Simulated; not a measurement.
Compare A (`FC(F)([SiH3])[SiH3]`) with its isomer B (`F[SiH2]C(F)[SiH3]`).

Gas-phase electronic energies from the program, PBE0-D4/def2-TZVP geometries. CCSD(T)/CBS is the MP2 limit (def2-TZVPP, def2-QZVPP) plus CCSD(T) − MP2 in def2-TZVPP, frozen cores. Functionals use def2-TZVPP. B3LYP here is the variant with VWN-RPA as its local correlation; programs differ in this. Each species was taken in one conformer, which may not be the lowest.

Task: Which is lower in electronic energy at CCSD(T)/CBS, and by how much? (An estimate is asked.)

Result: Computed: B, by 211.6 kJ/mol.

Task: Give E(B) − E(A) in kJ/mol with PBE-D4, B3LYP-D4, HF/def2-TZVPP, r2SCAN-D4, B2PLYP, CCSD(T)/def2-TZVPP, MP2/def2-TZVPP. (Best estimate.)

Result: The calculation gave: PBE-D4 -186.4, B3LYP-D4 -200.2, HF/def2-TZVPP -216.1, r2SCAN-D4 -199.2, B2PLYP -207.8, CCSD(T)/def2-TZVPP -207.0, MP2/def2-TZVPP -218.4. None reverses the order clearly.

Largest T1 diagnostic: 0.013.

From PBE to PBE0 (25 % exact exchange), in def2-TZVPP and without D4, E(B) − E(A) moves by −10.5 kJ/mol.

Wall times of runs on species here (11 atoms): PBE-D4/def2-TZVPP single point (2 runs), 2.5 to 2.7 s each; CCSD(T)/def2-TZVPP single point (2 runs), 3 to 3.3 min each. They ran on 4 threads of Arm Neoverse V1 or Arm Neoverse V2. The hosts were shared with other jobs. The program was a development build.
